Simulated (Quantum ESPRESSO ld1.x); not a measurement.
Question: Species: At6+. Configuration: [Xe] 4f14 5d10 6s1. Method: Dirac Kohn-Sham, LDA (Slater exchange, VWN5 correlation), spin-unpolarised, spherical densities, point nucleus; computed with ld1.x of Quantum ESPRESSO 7.5.

Spin-orbit splittings of the eigenvalues, e(l+1/2) - e(l-1/2), with zeta = 2 splitting/(2l+1) and mean radii in bohr:

shell  occ.  splitting (eV)  zeta (eV)  <r> j=l-1/2  <r> j=l+1/2
2p        6            2598       1732      0.05197      0.06127
3p        6               ?          ?       0.1560       0.1729
3d       10           123.2      49.28       0.1498       0.1549
4p        6           146.5      97.70       0.3633       0.3986
4d       10           27.33      10.93       0.4001       0.4112
4f       14           6.507      1.859       0.4147       0.4205
5p        6           30.34      20.23       0.8313       0.9155
5d       10           4.131      1.652        1.076        1.107

Estimate the 3p splitting.

Answer: 585.6 eV (zeta = 390.4 eV).

The run behind this needed 1.9 s on one thread (processor not recorded).
